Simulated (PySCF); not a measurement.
Compound: Hf(C5H4Me)F3, C6H7F3Hf (singlet state).
SMILES: `C[c-]12->[Hf+]345([F])([F])([F])<-[cH]([cH]->3[cH]->41)[cH]->52`

The closed-shell ground state was solved at several levels (PySCF, density fitting, gas phase). Isolated species at its PBE0-D3(BJ)/def2-SVP geometry, gas phase. Atoms past krypton carry effective core potentials; spin–orbit coupling is left out.

```tsv
level	basis functions	total energy (Eh)	HOMO (eV)	LUMO (eV)	gap (eV)	dipole (D)
B3LYP/def2-SVPD	280	-580.3383	-7.39	-0.99	6.40	3.65
KT2/pcSseg-1 (def2-TZVP on Hf)	228	-588.8823	-6.56	-1.65	4.91	3.41
```

(1) What might PBE0/pcSseg-1 (def2-TZVP on Hf) (228 basis functions) give for the same quantities?

(2) Over all these levels, which gives the widest orbital gap and which the narrowest?

(3) How far do the dipole and the HOMO energy spread over the levels?

Results:

(1) Total energy -580.0832 Eh, HOMO -7.62 eV, LUMO -0.68 eV, gap 6.94 eV, dipole 3.52 D.

(2) PBE0/pcSseg-1 (def2-TZVP on Hf) (global hybrid, 25 % exact exchange) has the widest, 6.94 eV, and KT2/pcSseg-1 (def2-TZVP on Hf) (GGA) the narrowest, 4.91 eV. The two share the basis. From the narrowest to the widest the HOMO moves by -1.06 eV and the LUMO by +0.97 eV.

(3) The dipole runs from 3.41 to 3.65 D (mean 3.53 D) and the HOMO from -7.62 to -6.56 eV.

Wall time of the runs with 17 atoms in the input: PBE0/pcSseg-1 Hf:def2-TZVP NMR shielding, 2.7 min; KT2/pcSseg-1 Hf:def2-TZVP NMR shielding, 3 min; TDDFT B3LYP/def2-SVPD, 4 min. They ran on one thread of Intel Xeon at 2.5 GHz. This isn't a like-for-like benchmark. The hosts were shared, so the times are rough.
